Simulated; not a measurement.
All-electron atom: Sm LIX in [He] 2s2.

All-electron calculation, Dirac Kohn-Sham, BLYP, spin-unpolarised, spherical densities, finite nucleus; Fermi nuclear charge, rms radius 5.0819 fm. Program: a radial shooting solver on a logarithmic mesh with Libxc functionals.

Energy parts (eV):
| part | energy |
|---|---|
| total | -135734.76 |
| kinetic | 152772.99 |
| electron-nucleus | -291341.27 |
| Hartree | 4342.36 |
| exchange-correlation | -1508.84 |

Orbitals (lengths in bohr, moments of r in powers of bohr):
[
 {"orbital": "1s1/2", "occ.": "2", "eigenvalue (eV)": "-52982.91", "<1/r>": "69.02", "<r>": "0.02265", "small-component weight": "5.34e-02"},
 {"orbital": "2s1/2", "occ.": "2", "eigenvalue (eV)": "-12917.32", "<1/r>": "17.33", "<r>": "0.09167", "small-component weight": "1.30e-02"}
]

The highest occupied level is 2s1/2 at -12917.3 eV. For comparison, the ionisation energy in NIST's Atomic Spectra Database is 12992 eV (theoretical). In exact Kohn-Sham theory the highest level is minus the ionisation energy, but local and semilocal functionals leave it too shallow, through self-interaction and a potential that decays too fast; potentials with the right tail come closer. The density falls to 0.001 e/bohr^3 at r = 0.34 bohr. The electron density at the nucleus is 5.239e+05 e/bohr^3. Summed over all electrons, <r^2> = 0.02125 bohr^2, which gives a Langevin (diamagnetic) susceptibility term of -0.0168 x 10^-6 cm^3/mol.

Time and hardware: the run behind this took 0.03 s on one thread (processor not recorded).
